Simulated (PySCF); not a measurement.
Numbering as in the mapped SMILES `[CH3:1][CH2:2][c:3]1[cH:4][o:5][c:6]([CH:7]2[CH2:8][CH2:9]2)[p:10]1`; H(Xn) means a hydrogen on atom n. Ha(C8), Ha(C9) are cis to C6 on the ring; Hb(C8), Hb(C9) are trans to C6 on the ring.

PySCF calculation with NMR shieldings at PBE0/pcSseg-1/GIAO and GFN2-xTB structure; averaged over atoms made equivalent by symmetry, fast rotation or ring inversion, non-relativistic, single conformer, isolated molecule.

References, each an isolated molecule treated in the same way: TMS for $^{13}$C and $^{1}$H; $^{17}$O vs H2O; H3PO4 for $^{31}$P.

```
        atoms   nucleus  count  δ (ppm)
        H(C2)   $^{1}$H      2     2.73
           C2  $^{13}$C      1     25.2
        H(C7)   $^{1}$H      1        ?
        H(C4)   $^{1}$H      1     7.71
           O5  $^{17}$O      1    358.3
           C7  $^{13}$C      1     20.0
        C8/C9  $^{13}$C      2     21.3
Hb(C8)/Hb(C9)   $^{1}$H      2        ?
        H(C1)   $^{1}$H      3     1.22
           C1  $^{13}$C      1        ?
           C6  $^{13}$C      1    219.6
          P10  $^{31}$P      1        ?
Ha(C8)/Ha(C9)   $^{1}$H      2        ?
           C3  $^{13}$C      1    154.2
           C4  $^{13}$C      1    147.5
```

**Question.** Estimate the values marked ?.

**Answer.** 
- C1: 23.8 ppm, methyl carbon; a saturated carbon with 1 carbon neighbour and no heteroatom attached
- H(C7): 2.14 ppm, hydrogen on a three-membered-ring carbon
- Hb(C8)/Hb(C9): 1.34 ppm, hydrogen on a three-membered-ring carbon; cyclopropane-type protons are shielded by the ring
- Ha(C8)/Ha(C9): 0.75 ppm, hydrogen on a three-membered-ring carbon; cyclopropane-type protons are shielded by the ring
- P10: 89.7 ppm, phosphorus bonded to 2 C, in a 5-membered ring

Shifts are as computed. Against solution values, carbons near 30 ppm lie about +3 ppm off and those near 130 ppm about +5 ppm. Of 1211 compounds with measured shifts, 218 miss one by over three times the rms of a fit or turn the order of signals round; such compounds aren't used in these exercises. Unscaled 17O shifts of doubly bonded oxygen tend to come out too high, by tens of ppm or more. Experimental scales use liquid or dissolved standards, which lie at an offset from isolated H2O (liquid H2O: subtract about 36 ppm) and H3PO4.

Time and hardware: the PBE0/pcSseg-1 NMR shielding run behind this (21 atoms in its input) took 37 s of wall time on one thread of Arm Neoverse V2, with a peak memory of 1.1 GiB. The host was shared with other jobs.
